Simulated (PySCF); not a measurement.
Field gradients from PBE0/pcSseg-1 densities (PySCF, non-relativistic) at GFN2-xTB geometries, isolated species, one conformer each; χzz is the principal value of largest magnitude, with Q(14N) = 0.02044 b, Q(35Cl) = −0.0817 b, Q(17O) = −0.0256 b. GFN2-xTB bond lengths can be off by several hundredths of an ångström, more for odd bonds, and the gradients follow them. A larger basis could move these couplings by a tenth or more.

**Question.** Rank these 14N sites by the size of the quadrupole coupling, smallest first.
A. N5 (pyrrole-type nitrogen) in `[O:1]=[CH:2][c:3]1[n:4][n:5]([SiH3:6])[n:7][c:8]1[CH:9]=[O:10]`
B. The nitrogen bonded to P and 2 H of `C=CP(N)CCC`
C. The amide nitrogen of `C#C[C@@H]1C(=O)N[SiH2][C@@H]1C`
D. The nitrogen bonded to 3 C of `[H]/P=C(/CC)N(C)C`
E. The nitrogen bonded to 2 C and P of `C=PN(CC)CC`
F. N2 (pyrrole-type nitrogen) in `[SiH3:1][n:2]1[cH:3][c:4]([Cl:5])[n:6][n:7]1`

**Answer.** F (2.338 MHz), A (2.949 MHz), C (3.254 MHz), B (4.655 MHz), E (4.932 MHz), D (5.164 MHz).

**Question.** Rank these 35Cl sites by the size of the quadrupole coupling, smallest first.
A. The aryl chlorine of `Cn1nncc1Cl`
B. The silicon-bound chlorine of `N#CC[SiH](Cl)CC#N`
C. The alkyl chlorine of `N#C[SiH](C#N)CCCl`

**Answer.** B (41.76 MHz), C (73.39 MHz), A (79.65 MHz).

**Question.** Rank these 17O sites by the size of the quadrupole coupling, smallest first.
A. The furan-type oxygen of `N#Cc1cocp1`
B. The aldehyde oxygen of `O=Cc1cc(Cl)pcp1`
C. The amide oxygen of `C#C[C@@H]1C(=O)N[SiH2][C@@H]1C`

**Answer.** A (8.439 MHz), C (9.762 MHz), B (11.83 MHz).

All sites together:

| nucleus | site | Vzz (au) | η | χzz (MHz) |
| --- | --- | --- | --- | --- |
| 14N | the nitrogen bonded to P and 2 H of C=CP(N)CCC | -0.969 | 0.09 | -4.655 |
| 14N | the nitrogen bonded to 3 C of [H]/P=C(/CC)N(C)C | -1.075 | 0.06 | -5.164 |
| 14N | the amide nitrogen of C#C[C@@H]1C(=O)N[SiH2][C@@H]1C | -0.678 | 0.58 | -3.254 |
| 14N | N5 (pyrrole-type nitrogen) in [O:1]=[CH:2][c:3]1[n:4][n:5]([SiH3:6])[n:7][c:8]1[CH:9]=[O:10] | 0.614 | 0.39 | 2.949 |
| 14N | the nitrogen bonded to 2 C and P of C=PN(CC)CC | -1.027 | 0.16 | -4.932 |
| 14N | N2 (pyrrole-type nitrogen) in [SiH3:1][n:2]1[cH:3][c:4]([Cl:5])[n:6][n:7]1 | 0.487 | 0.63 | 2.338 |
| 35Cl | the aryl chlorine of Cn1nncc1Cl | 4.149 | 0.04 | -79.65 |
| 35Cl | the alkyl chlorine of N#C[SiH](C#N)CCCl | 3.823 | 0.08 | -73.39 |
| 35Cl | the silicon-bound chlorine of N#CC[SiH](Cl)CC#N | 2.176 | 0.03 | -41.76 |
| 17O | the aldehyde oxygen of O=Cc1cc(Cl)pcp1 | -1.967 | 0.52 | 11.83 |
| 17O | the amide oxygen of C#C[C@@H]1C(=O)N[SiH2][C@@H]1C | -1.623 | 0.09 | 9.762 |
| 17O | the furan-type oxygen of N#Cc1cocp1 | 1.403 | 0.21 | -8.439 |

Time and hardware: 11 timed runs behind this (PBE0/pcSseg-1 NMR shielding; inputs of 9 to 19 atoms) took 15 to 85 s of wall time each (median 38 s), on one thread of Arm Neoverse V1 or Intel Xeon at 2.5 GHz (where recorded). Some hosts were shared with other jobs.
